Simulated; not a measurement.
Rf10+, 94 electrons, occupied as [Xe] 4f14 5d10 5f8 6s1 6p6 6d1 (not the ground configuration).

Calculated with a radial shooting solver on a logarithmic mesh with Libxc functionals: scalar-relativistic Kohn-Sham, SCAN, spin-polarised, spherical densities, finite nucleus; open shells are filled with parallel spins first (spin-orbit coupling, left out, can overturn this in heavy ions); meta-GGA in the generalised Kohn-Sham scheme; Fermi nuclear charge, rms radius 5.95 fm (estimated from 0.836 A^(1/3) + 0.57 fm).

Energy parts (hartree):
part                       energy
total                 -38434.1257
kinetic                48083.3004
electron-nucleus      -99299.3477
Hartree                13368.1644
exchange-correlation    -586.2428

Orbitals (lengths in bohr, moments of r in powers of bohr; r(max) is where P^2 peaks):
| orbital | occ. | eigenvalue (hartree) | r(max) | <r> | <r^2> |
|---|---|---|---|---|---|
| 1s up | 1 | -5806.048 | 0.006350 | 0.01124 | 0.0001811 |
| 1s down | 1 | -5806.041 | 0.006350 | 0.01124 | 0.0001811 |
| 2s up | 1 | -1148.133 | 0.03944 | 0.04710 | 0.002658 |
| 2s down | 1 | -1148.123 | 0.03944 | 0.04710 | 0.002658 |
| 2p up | 3 | -905.9551 | 0.03520 | 0.04576 | 0.002577 |
| 2p down | 3 | -905.9450 | 0.03520 | 0.04576 | 0.002576 |
| 3s up | 1 | -306.8062 | 0.1128 | 0.1221 | 0.01711 |
| 3s down | 1 | -306.7616 | 0.1128 | 0.1221 | 0.01711 |
| 3p up | 3 | -241.1890 | 0.1189 | 0.1294 | 0.01948 |
| 3p down | 3 | -241.1358 | 0.1189 | 0.1294 | 0.01948 |
| 3d up | 5 | -194.7243 | 0.09811 | 0.1188 | 0.01647 |
| 3d down | 5 | -194.6722 | 0.09810 | 0.1188 | 0.01647 |
| 4s up | 1 | -89.06265 | 0.2502 | 0.2613 | 0.07702 |
| 4s down | 1 | -89.02265 | 0.2502 | 0.2613 | 0.07704 |
| 4p up | 3 | -67.68646 | 0.2735 | 0.2871 | 0.09357 |
| 4p down | 3 | -67.65177 | 0.2736 | 0.2871 | 0.09354 |
| 4d up | 5 | -49.89393 | 0.2760 | 0.2966 | 0.1011 |
| 4d down | 5 | -49.84870 | 0.2761 | 0.2965 | 0.1010 |
| 4f up | 7 | -32.45141 | 0.2349 | 0.2848 | 0.09386 |
| 4f down | 7 | -32.38110 | 0.2351 | 0.2846 | 0.09373 |
| 5s up | 1 | -26.41154 | 0.5050 | 0.5241 | 0.3066 |
| 5s down | 1 | -26.22818 | 0.5043 | 0.5233 | 0.3058 |
| 5p up | 3 | -19.44129 | 0.5682 | 0.5935 | 0.3944 |
| 5p down | 3 | -19.22459 | 0.5667 | 0.5932 | 0.3943 |
| 5d up | 5 | -13.09478 | 0.6256 | 0.6697 | 0.5066 |
| 5d down | 5 | -12.85949 | 0.6239 | 0.6706 | 0.5086 |
| 5f up | 7 | -7.10883 | 0.7075 | 0.8094 | 0.7548 |
| 5f down | 1 | -6.86062 | 0.7083 | 0.8136 | 0.7643 |
| 6s up | 1 | -8.81593 | 1.004 | 1.051 | 1.225 |
| 6p up | 3 | -6.77782 | 1.169 | 1.231 | 1.678 |
| 6p down | 3 | -6.62965 | 1.172 | 1.235 | 1.692 |
| 6d up | 1 | -4.85712 | 1.393 | 1.476 | 2.418 |

The highest occupied level is 6d up at -132.17 eV. Spin moment in Bohr magnetons: 8. Summed over all electrons, <r^2> = 31.23 bohr^2, which gives a Langevin (diamagnetic) susceptibility term of -24.7 x 10^-6 cm^3/mol.

Empty levels of this run are not shown, since the potential may be unsettled where no density lies.

The run behind this took 0.28 s on one thread (processor not recorded).
